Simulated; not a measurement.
```yaml
crystal:
  periodic: [false, false, false]
  atoms:
    - {symbol: C, position_ang: [-0.761559, 0.242499, 1.174599]}
    - {symbol: N, position_ang: [-0.237285, -0.269153, 0.956325]}
    - {symbol: Ga, position_ang: [0.027454, -0.208823, -0.286651]}
    - {symbol: C, position_ang: [1.280365, -1.074558, -0.654934]}
    - {symbol: C, position_ang: [-0.345218, 0.732195, -0.988518]}
    - {symbol: H, position_ang: [-1.237485, -0.052378, 1.408434]}
    - {symbol: H, position_ang: [-0.506893, 0.887762, 1.921305]}
    - {symbol: H, position_ang: [-1.136759, 0.942515, 0.853037]}
    - {symbol: H, position_ang: [0.060172, -0.648178, 1.026255]}
    - {symbol: H, position_ang: [1.849968, -0.406578, -0.751814]}
    - {symbol: H, position_ang: [0.808328, -1.189128, -1.235828]}
    - {symbol: H, position_ang: [1.424751, -1.820983, -0.205358]}
    - {symbol: H, position_ang: [-0.228309, 1.374001, -0.576886]}
    - {symbol: H, position_ang: [-0.103510, 0.830142, -1.384829]}
    - {symbol: H, position_ang: [-1.112300, 0.560261, -0.913486]}
basis:
  gaussian: {orbitals: pcseg-2}
hamiltonian: {xc: {name: RPBE}, dispersion: d3bjatm}
scf: {lower_state_search: light}
output: {forces: true}
```

```sh
$ dft run in.yaml --threads 2 --pin off --events-out ev --progress --plain --max-ram 32768MiB --backend cuda --devices 0, --max-vram 18GiB
```

It prints (some lines left out):

```
Functional definition: RPBE
1530 factors; their error is unknown
mean field evaluation 1: about -56897.9366 eV, gradient 2.5e2 eV
mean field evaluation 2: about -56511.5179 eV, gradient 4.1e2 eV
mean field evaluation 4: about -56980.6004 eV, gradient 9.2e1 eV
mean field evaluation 8: about -56989.7621 eV, gradient 2.9e-1 eV
mean field evaluation 16: about -56989.6898 eV, gradient 2.2e-2 eV
mean field -56989.68984242 eV, -2094.3324727097 hartree, gradient 2.1e-5 eV, S^2 0.000000; 0 other end points of the search recorded, 0 dependent functions left out
reference -56989.68990110 eV, -2094.3324748661 hartree; 33, 33 occupied and 270, 270 virtual orbitals, 1530 factors
Total energy: -56992.17340694 eV, -2094.4237420225 hartree
Atom 0 at    -0.761559     0.242499     1.174599 Å, force   -80.278037   157.588944    44.820465 eV/Å
Atom 1 at    -0.237285    -0.269153     0.956325 Å, force    29.649542    -4.777446   -40.414120 eV/Å
Atom 2 at     0.027454    -0.208823    -0.286651 Å, force    25.650644   -41.494821   -18.072766 eV/Å
Atom 3 at     1.280365    -1.074558    -0.654934 Å, force    19.692396    -3.557441    14.855007 eV/Å
Atom 4 at    -0.345218     0.732195    -0.988518 Å, force   -94.672147    -4.739649   103.417560 eV/Å
Atom 5 at    -1.237485    -0.052378     1.408434 Å, force   -68.723044   -34.794585    34.326970 eV/Å
Atom 6 at    -0.506893     0.887762     1.921305 Å, force     1.112284     4.971344     6.839763 eV/Å
Atom 7 at    -1.136759     0.942515     0.853037 Å, force    -7.823042    14.878381    -8.784065 eV/Å
Atom 8 at     0.060172    -0.648178     1.026255 Å, force   108.548466  -139.863725    31.607989 eV/Å
Atom 9 at     1.849968    -0.406578    -0.751814 Å, force     9.387089     8.536227    -1.669975 eV/Å
Atom 10 at     0.808328    -1.189128    -1.235828 Å, force   -16.595387    -6.900958   -26.483558 eV/Å
Atom 11 at     1.424751    -1.820983    -0.205358 Å, force     3.436796   -10.680261     6.350752 eV/Å
Atom 12 at    -0.228309     1.374001    -0.576886 Å, force     3.213082    24.250288    14.444913 eV/Å
Atom 13 at    -0.103510     0.830142    -1.384829 Å, force    92.454926    38.977728  -160.201263 eV/Å
Atom 14 at    -1.112300     0.560261    -0.913486 Å, force   -25.053568    -2.394025    -1.037672 eV/Å
Dipole moment:    -0.174696    -0.170693    -0.058305 e Å
```

(1) What is wrong with this run?

## Answers

(1) The geometry is squeezed to about two thirds of its size. The run converged. The result belongs to that input, not to the molecule as meant.
